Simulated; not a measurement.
The promethium ion Pm3+, configuration [Xe] 4f3 5d1 (not the ground configuration).

Method: scalar-relativistic Kohn-Sham, SCAN, spin-polarised, spherical densities, finite nucleus; open shells are filled with parallel spins first (spin-orbit coupling, left out, can overturn this in heavy ions); meta-GGA in the generalised Kohn-Sham scheme; Fermi nuclear charge, rms radius 4.962 fm; computed with a radial shooting solver on a logarithmic mesh with Libxc functionals.

Energy parts (hartree):
total: -10019.9070
kinetic: 10687.1117
electron-nucleus: -24280.4976
Hartree: 3801.9266
exchange-correlation: -228.4478

Orbitals (lengths in bohr, moments of r in powers of bohr; r(max) is where P^2 peaks):
| orbital | occ. | eigenvalue (hartree) | r(max) | <r> | <1/r> |
|---|---|---|---|---|---|
| 1s down | 1 | -1658.352 | 0.01479 | 0.02318 | 67.42 |
| 1s up | 1 | -1658.352 | 0.01479 | 0.02318 | 67.42 |
| 2s up | 1 | -271.6220 | 0.08371 | 0.09891 | 15.61 |
| 2s down | 1 | -271.6192 | 0.08371 | 0.09891 | 15.61 |
| 2p up | 3 | -242.5645 | 0.06763 | 0.08711 | 14.67 |
| 2p down | 3 | -242.5623 | 0.06763 | 0.08711 | 14.67 |
| 3s up | 1 | -60.78604 | 0.2382 | 0.2601 | 5.708 |
| 3s down | 1 | -60.73716 | 0.2382 | 0.2600 | 5.712 |
| 3p up | 3 | -51.59382 | 0.2336 | 0.2586 | 5.379 |
| 3p down | 3 | -51.54348 | 0.2335 | 0.2584 | 5.383 |
| 3d up | 5 | -39.00660 | 0.1922 | 0.2365 | 5.096 |
| 3d down | 5 | -38.96473 | 0.1921 | 0.2362 | 5.100 |
| 4s up | 1 | -13.43743 | 0.5515 | 0.5906 | 2.392 |
| 4s down | 1 | -13.31481 | 0.5512 | 0.5907 | 2.391 |
| 4p up | 3 | -10.39019 | 0.5749 | 0.6242 | 2.208 |
| 4p down | 3 | -10.26577 | 0.5746 | 0.6243 | 2.207 |
| 4d up | 5 | -6.07597 | 0.5998 | 0.6803 | 1.944 |
| 4d down | 5 | -5.94646 | 0.5997 | 0.6810 | 1.943 |
| 5s up | 1 | -2.75945 | 1.254 | 1.380 | 0.9614 |
| 5s down | 1 | -2.69091 | 1.267 | 1.393 | 0.9498 |
| 5p up | 3 | -1.96762 | 1.409 | 1.570 | 0.8334 |
| 5p down | 3 | -1.90469 | 1.410 | 1.580 | 0.8262 |
| 4f up | 3 | -1.45360 | 0.6148 | 0.8788 | 1.451 |
| 5d up | 1 | -0.97221 | 1.792 | 2.120 | 0.6062 |

The highest occupied level is 5d up at -26.455 eV. Spin moment in Bohr magnetons: 4. The density falls to 0.001 e/bohr^3 at r = 3.51 bohr. Summed over all electrons, <r^2> = 39.26 bohr^2, which gives a Langevin (diamagnetic) susceptibility term of -31.1 x 10^-6 cm^3/mol. The electron density at the nucleus is 5.136e+05 e/bohr^3 (large components only). The spin density at the nucleus is 0.879 e/bohr^3 (1s -0.006, 2s -0.589, 3s -8.211, 4s 2.110, 5s 7.574).

Empty levels of this run are not shown, since the potential may be unsettled where no density lies.

Time and hardware: the calculation behind this took 0.34 s on one thread (processor not recorded).
